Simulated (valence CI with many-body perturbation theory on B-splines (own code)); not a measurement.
# Energy levels of Ts CII

Calculated by relativistic CI+MBPT: six valence electrons over a frozen Dirac-Fock core [Ne], a basis of 9 s, 9 p, 8 d, 6 f, 3 g, 1 h functions for each j, with the one-electron correlation potential Σ1 (screened to all orders), the two-electron term Σ2, the three-electron term Σ3, Breit, model QED; selected single and double excitations, second order for the rest, scaled by the run's own slope (own B-spline code, finite nucleus).

The last digits are not significant, and no measured levels were compared; by estimate large intervals hold to a few tenths of a per cent, small ones and those within an open d or f shell to about a per cent. Among the levels kept, up to 1800 cm⁻¹ of a level comes from second order outside the variational space, and about a tenth of that is noise between levels of different J, which matters for small intervals. The start configuration was taken from a lighter ion of the sequence.

Levels 1 to 45 of 49, with energies above the lowest level, (3s^2 3p1/2^2 3p3/2^2) J=2. "Leading %" is the weight of the configuration and term that name the level; weights of strongly mixed levels are sums over their largest components and can fall short, and the name can then belong to a minority configuration. In the jj column 3d3/2^4 stands for four electrons in 3d with j = 3/2. Lifetimes count E1, E2, E3, M1 and M2 decay at the calculated energies, and are blank where another channel may lead or the interval is too uncertain; long ones can be off by a factor of two.

```tsv
No.	Configuration	Term	J	E (eV)	Leading %	g	Lifetime	Leading jj
1	3s2 3p4	3P	2	0.0	67	1.298		3s^2 3p1/2^2 3p3/2^2 (100 %)
2	3s2 3p4	1S	0	36.5	66		27.9 ms	3s^2 3p1/2^2 3p3/2^2 (100 %)
3	3s2 3p3 3d	3D°	2	431.1	33	1.025	33.7 ps	3s^2 3p1/2^2 3p3/2 3d3/2 (100 %)
4	3s2 3p3 3d	3F°	3	446.3	27	1.035	76.2 ps	3s^2 3p1/2^2 3p3/2 3d3/2 (100 %)
5	3s2 3p3 3d	3D°	1	448.1	37	1.039	15.1 ps	3s^2 3p1/2^2 3p3/2 3d3/2 (100 %)
6	3s2 3p3 3d	3P°	0	449.4	66		26.3 ms	3s^2 3p1/2^2 3p3/2 3d3/2 (100 %)
7	3s2 3p2 3d2	3F	2	881.3	41	0.754	11.7 ps	3s^2 3p1/2^2 3d3/2^2 (100 %)
8	3s2 3p2 3d2	3P	0	930.3	60		8.42 ps	3s^2 3p1/2^2 3d3/2^2 (100 %)
9	3s2 3p3 3d	3F°	4	1092.1	52	1.216	666 ps	3s^2 3p1/2^2 3p3/2 3d5/2 (100 %)
10	3s2 3p3 3d	3D°	2	1110.4	34	1.184	319 fs	3s^2 3p1/2^2 3p3/2 3d5/2 (100 %)
11	3s2 3p3 3d	3D°	3	1139.9	49	1.199	123 fs	3s^2 3p1/2^2 3p3/2 3d5/2 (100 %)
12	3s2 3p3 3d	3D°	1	1162.4	30	1.058	190 fs	3s^2 3p1/2^2 3p3/2 3d5/2 (100 %)
13	3s2 3p2 3d2	3F	3	1554.0	34	1.048	211 fs	3s^2 3p1/2^2 3d3/2 3d5/2 (100 %)
14	3s2 3p2 3d2	3P	2	1573.3	23	1.135	201 fs	3s^2 3p1/2^2 3d3/2 3d5/2 (100 %)
15	3s2 3p2 3d2	1G	4	1577.9	27	1.018	200 fs	3s^2 3p1/2^2 3d3/2 3d5/2 (100 %)
16	3s2 3p2 3d2	3P	1	1585.9	39	1.472	194 fs	3s^2 3p1/2^2 3d3/2 3d5/2 (100 %)
17	3s2 3p2 3d2	3F	4	2240.9	35	1.162	107 fs	3s^2 3p1/2^2 3d5/2^2 (100 %)
18	3s2 3p2 3d2	3P	2	2260.2	23	1.170	99.1 fs	3s^2 3p1/2^2 3d5/2^2 (100 %)
19	3s2 3p2 3d2	3P	0	2306.6	62		92.4 fs	3s^2 3p1/2^2 3d5/2^2 (100 %)
20	3s2 3p4	3P	1	3832.6	100	1.470	1.63 ps	3s^2 3p1/2 3p3/2^3 (100 %)
21	3s2 3p4	1D	2	3845.3	67	1.123	1.63 ps	3s^2 3p1/2 3p3/2^3 (100 %)
22	3s 3p5	3P°	2	4190.9	86	1.422	11.1 fs	3s 3p1/2^2 3p3/2^3 (86 %)
23	3s 3p5	1P°	1	4219.9	30	1.168	14.3 fs	3s^2 3p1/2 3p3/2^2 3d3/2 (54 %)
24	3s2 3p3 3d	3F°	2	4240.7	42	1.012	1.12 ps	3s^2 3p1/2 3p3/2^2 3d3/2 (98 %)
25	3s2 3p3 3d	5D°	0	4244.4	55		2.07 ps	3s^2 3p1/2 3p3/2^2 3d3/2 (100 %)
26	3s2 3p3 3d	3D°	1	4250.1	32	1.028	19.2 fs	3s^2 3p1/2 3p3/2^2 3d3/2 (77 %)
27	3s2 3p3 3d	3G°	3	4252.1	38	1.021	285 fs	3s^2 3p1/2 3p3/2^2 3d3/2 (100 %)
28	3s2 3p3 3d	3G°	4	4259.9	50	1.011	6.12 ps	3s^2 3p1/2 3p3/2^2 3d3/2 (100 %)
29	3s2 3p3 3d	3F°	2	4290.7	70	0.756	72.9 fs	3s^2 3p1/2 3p3/2^2 3d3/2 (99 %)
30	3s2 3p3 3d	3D°	3	4322.1	32	1.130	3.64 fs	3s^2 3p1/2 3p3/2^2 3d3/2 (100 %)
31	3s2 3p3 3d	3D°	2	4340.2	36	1.226	2.33 fs	3s^2 3p1/2 3p3/2^2 3d3/2 (90 %)
32	3s2 3p3 3d	3P°	1	4354.2	30	1.301	2.50 fs	3s^2 3p1/2 3p3/2^2 3d3/2 (90 %)
33	3s2 3p3 3d	3D°	1	4377.1	31	0.980	1.56 fs	3s^2 3p1/2 3p3/2^2 3d3/2 (78 %)
34	3s 3p4 3d	5D	2	4593.1	30	1.354	29.4 fs	3s 3p1/2^2 3p3/2^2 3d3/2 (95 %)
35	3s 3p4 3d	5P	1	4599.2	37	1.693	21.9 fs	3s 3p1/2^2 3p3/2^2 3d3/2 (95 %)
36	3s 3p4 3d	5D	3	4610.1	26	1.243	19.3 fs	3s 3p1/2^2 3p3/2^2 3d3/2 (98 %)
37	3s 3p4 3d	3F	4	4615.8	39	1.173	19.4 fs	3s 3p1/2^2 3p3/2^2 3d3/2 (95 %)
38	3s 3p4 3d	3D	1	4644.8	33	1.034	10.3 fs	3s 3p1/2^2 3p3/2^2 3d3/2 (76 %)
39	3s2 3p2 3d2	5G	2	4655.2	15	0.867	16.8 fs	3s^2 3p1/2 3p3/2 3d3/2^2 (55 %)
40	3s 3p4 3d	3P	0	4664.8	58		9.79 fs	3s 3p1/2^2 3p3/2^2 3d3/2 (77 %)
41	3s 3p4 3d	3G	3	4665.5	20	0.946	6.94 fs	3s 3p1/2^2 3p3/2^2 3d3/2 (68 %)
42	3s 3p4 3d	3D	1	4667.2	32	0.430	20.1 fs	3s 3p1/2^2 3p3/2^2 3d3/2 (56 %)
43	3s 3p4 3d	3D	2	4677.2	32	1.088	10.0 fs	3s 3p1/2^2 3p3/2^2 3d3/2 (86 %)
44	3s2 3p2 3d2	5G	3	4703.5	25	0.924	4.84 fs	3s^2 3p1/2 3p3/2 3d3/2^2 (84 %)
45	3s2 3p2 3d2	3H	4	4704.7	37	0.955	10.5 fs	3s^2 3p1/2 3p3/2 3d3/2^2 (96 %)
```

The ionisation energy to 3s2 3p3 2P°_3/2 of the next ion comes out as 17623 eV. All 49 levels together are meant to be complete up to 4794.5 eV.

Run time: the run behind this needed 6.5 min (wall time) on one thread of Intel Xeon at 2.3 GHz. The host was shared with other jobs, which can slow a run.
